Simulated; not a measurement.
Reactions of C₂H₈AlBO, SMILES `[BH2][AlH][CH2]OC`.

Calculated with an electronic-structure code (gas phase, PBE0-D4/def2-TZVP geometries, no zero-point term in ΔE). CBS: MP2 limit from def2 TZ/QZ plus the TZ coupled-cluster correction, frozen cores. This one scheme is used for every species. Functionals use def2-TZVPP. Elements past krypton have def2 core potentials. For Sn outer-core shells are correlated without core-valence functions, which leaves a few kJ/mol of doubt a bond. One conformer a species, not always the lowest. Close contacts that the SMILES don't draw, and that count in the energies: H···Al 1.99 Å in `B[NH][AlH][Cl]`.

| reaction | CCSD(T)/CBS(def2) (kJ/mol) |
| --- | --- |
| `[BH2][AlH][CH2]OC` + `F[SiH]1CO1` → `B[SiH]1CO1` + `CO[CH2][AlH][F]` | ? |
| `[BH2][AlH][CH2]OC` + hydrogen peroxide → `[BH2][AlH][OH]` + `COCO` | ? |
| `[BH2][AlH][CH2]OC` + propane → `[BH2][AlH2]` + `CCCCOC` | 3 |
| `[BH2][AlH][CH2]OC` + `C[SiH2]O` → `[BH2][AlH][O][SiH2]C` + dimethyl ether | -191 |
| `[BH2][AlH][CH2]OC` + `[SiH3][NH][AlH][Cl]` → `B[NH][AlH][Cl]` + `CO[CH2][AlH][SiH3]` | -111 |
| `[BH2][AlH][CH2]OC` + `C=CS` → `BC(=C)S` + `CO[CH2][AlH2]` | -67 |
| `[BH2][AlH][CH2]OC` + `[SiH3][SnH3]` → `[BH2][SnH2][SiH3]` + `CO[CH2][AlH2]` | -31 |
| `[BH2][AlH][CH2]OC` + `NC(F)S` → `BNC(F)S` + `CO[CH2][AlH2]` | ? |
| `[BH2][AlH][CH2]OC` + `BCB(O)F` → `BCB(B)F` + `CO[CH2][AlH][OH]` | -11 |
| `[BH2][AlH][CH2]OC` + `C#CC[SiH3]` → `[BH2][AlH][CH2][SiH3]` + `C#CCOC` | -36 |

Problem. Fill in the missing values. (Estimate.)

Solution. The calculation gave: `[BH2][AlH][CH2]OC` + `F[SiH]1CO1` → `B[SiH]1CO1` + `CO[CH2][AlH][F]`: -68.0 kJ/mol; `[BH2][AlH][CH2]OC` + hydrogen peroxide → `[BH2][AlH][OH]` + `COCO`: -465.2 kJ/mol; `[BH2][AlH][CH2]OC` + `NC(F)S` → `BNC(F)S` + `CO[CH2][AlH2]`: -175.3 kJ/mol.

Largest T1 diagnostic: 0.018, for `B[SiH]1CO1`.

Wall-clock times of runs on species here (4 to 18 atoms): PBE0-D4/def2-TZVPP single point (29 runs), 0.45 to 5.5 s each on 2 to 4 threads, plus one NVIDIA H100 GPU for one of the runs; PBE0-D4/def2-TZVP vibrational analysis (23 runs), 4 s to 3.6 min each on 2 to 4 threads. They ran on various AMD EPYC, Arm Neoverse and Intel Xeon processors (where recorded). Some hosts and some GPUs were shared, and the program was a development build.
